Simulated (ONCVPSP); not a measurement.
How hard is this Ac ONCV potential?

actinium, optimised norm-conserving Vanderbilt (ONCV), made with ONCVPSP 4.0.1 (BLYP, scalar-relativistic). Core [Xe] 4f14 5d10, reference 6s2 6p6 6d1 7s2. Waves: 6s+7s: rc 3.10 bohr, ncon 4, nbas 8, qcut 4.4 1/bohr, 2 projectors; 6p: rc 2.70 bohr, ncon 4, nbas 8, qcut 4.2 1/bohr, 2 projectors, debl 4 Ha; 6d: rc 4.00 bohr, ncon 4, nbas 8, qcut 3.9 1/bohr, 2 projectors, debl 1.7 Ha; f scattering state at 0.03 Ha: rc 4.40 bohr, ncon 3, nbas 7, qcut 2.3 1/bohr, 3 projectors, debl 0.7 Ha. Local part: polynomial inside 2.45 bohr (lpopt 2, dvloc0 6 Ha). Core correction: Teter function, fcfact 5.5, rcfact 1.2.

For each optimised wave give the share of its norm inside rc, the residual kinetic energy above qcut (Ha) and the cutoffs (Ha) for errors of 10, 1, 0.1 and 0.01 mHa per electron.

```json
{"wave": "6s", "norm inside rc": "0.991", "residual KE": "8.5e-08", "10 mHa": "1.9", "1 mHa": "4.8", "0.1 mHa": "6.6", "0.01 mHa": "7.8"}
{"wave": "7s", "norm inside rc": "0.189", "residual KE": "8.5e-07", "10 mHa": "1.8", "1 mHa": "5.2", "0.1 mHa": "7.1", "0.01 mHa": "8.5"}
{"wave": "6p", "norm inside rc": "0.864", "residual KE": "3.1e-05", "10 mHa": "2.8", "1 mHa": "4.8", "0.1 mHa": "7.8", "0.01 mHa": "18.9"}
{"wave": "p projector 2", "norm inside rc": "0.177", "residual KE": "2.9e-03", "10 mHa": "7.9", "1 mHa": "10.6", "0.1 mHa": "34.8", "0.01 mHa": "40.0"}
{"wave": "6d", "norm inside rc": "0.681", "residual KE": "1.6e-08", "10 mHa": "2.7", "1 mHa": "3.9", "0.1 mHa": "4.9", "0.01 mHa": "5.8"}
{"wave": "d projector 2", "norm inside rc": "0.256", "residual KE": "2.7e-06", "10 mHa": "4.0", "1 mHa": "5.3", "0.1 mHa": "6.5", "0.01 mHa": "7.4"}
{"wave": "f projector 1", "norm inside rc": "0.014", "residual KE": "9.7e-04", "10 mHa": "1.3", "1 mHa": "2.7", "0.1 mHa": "10.4", "0.01 mHa": "16.7"}
{"wave": "f projector 2", "norm inside rc": "0.455", "residual KE": "4.9e-01", "10 mHa": "13.4", "1 mHa": "19.1", "0.1 mHa": "34.8", "0.01 mHa": "76.8"}
{"wave": "f projector 3", "norm inside rc": "0.234", "residual KE": "8.3e-01", "10 mHa": "6.1", "1 mHa": "11.6", "0.1 mHa": "20.4", "0.01 mHa": "45.5"}
```

The occupied waves need 5.2 Ha and 7.8 Ha for 1 and 0.1 mHa. The cutoffs count occupied waves only; projector 2 of the f channel, the hardest unoccupied one, needs 19 Ha at the loose tolerance. 1 of 4 tests not solved or not reliable.

The ONCVPSP run behind this took 9.3 s of wall time on one thread (processor not recorded).
